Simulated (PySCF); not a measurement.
Cartesian coordinates in Å; atom numbers follow the order of the lines, from 1:
```xyz
18

Ti    0.125   -0.028    0.364
C     2.049   -0.753    0.362
C     0.170    1.865    1.165
C    -0.996   -1.218    1.613
O    -0.548    0.000   -1.279
Si   -1.125    0.099   -2.835
H     2.461   -0.673    1.384
H     2.688   -0.181   -0.331
H     2.050   -1.814    0.057
H     0.491    1.793    2.220
H     0.891    2.492    0.613
H    -0.825    2.338    1.122
H    -2.004   -0.787    1.748
H    -0.491   -1.267    2.594
H    -1.093   -2.237    1.203
H    -0.102   -0.428   -3.787
H    -2.374   -0.707   -2.962
H    -1.422    1.523   -3.173
```

Geometry: PBE0-D3(BJ)/def2-SVP; GIAO absolute shieldings from PySCF, gas phase, non-relativistic, averaged over equivalent atoms.

At B3LYP/pcSseg-1 (pcSseg-2 on Ti) (225 basis functions, 24 s wall time on 1 thread of an AMD EPYC 9R45 96-Core, shared host):
| atoms | σ (ppm) |
| --- | --- |
| Ti1 | -1733.9 |
| C2/C3/C4 | 118.1 |
| O5 | 10.6 |
| Si6 | 378.9 |
| H16/H17/H18 | 26.15 |
| H7/H8/H9/H10/H11/H12/H13/H14/H15 | 29.94 |

What do these become at PBE/pcSseg-1 (pcSseg-2 on Ti)?

## Answers


```csv
atoms,σ at PBE/pcSseg-1 (pcSseg-2 on Ti),change
Ti1,-1761.8,-27.9
C2/C3/C4,121.1,+3.0
O5,-3.2,-13.8
Si6,369.3,-9.6
H16/H17/H18,25.63,-0.52
H7/H8/H9/H10/H11/H12/H13/H14/H15,29.60,-0.34
```

The largest change is at Ti1 (Ti bonded to 3 C, O). Cost: 225 basis functions, 37 s wall time on 1 thread of an AMD EPYC 9R45 96-Core, shared host.
